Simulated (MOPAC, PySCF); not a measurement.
Isomers of CH3BO2. All species are isolated molecules in the gas phase. One relaxed conformer stands for each flexible species; it need not be the lowest. Strings in code marks are SMILES.

Quantity: vertical ionisation energy (energy after one electron is removed minus that of the parent at the parent's geometry), in eV.

Level 1: B3LYP/6-31G* // B3LYP-D3(BJ)/def2-TZVP (PySCF)
Level 2: minus the HOMO energy of HF/STO-3G // B3LYP-D3(BJ)/def2-TZVP (PySCF)
Level 3: minus the HOMO energy of PM6 // B3LYP-D3(BJ)/def2-TZVP (MOPAC)
Level 4: HF/6-31G* // B3LYP-D3(BJ)/def2-TZVP (PySCF)

| species | level 1 | level 2 | level 3 | level 4 |
|---|---|---|---|---|
| `B=C(O)O` | 8.09 | 6.10 | 8.29 | 7.13 |
| `BC(=O)O` | 10.53 | 8.93 | 10.88 | 9.33 |
| `COB=O` | 11.20 | 9.29 | 11.55 | 10.21 |
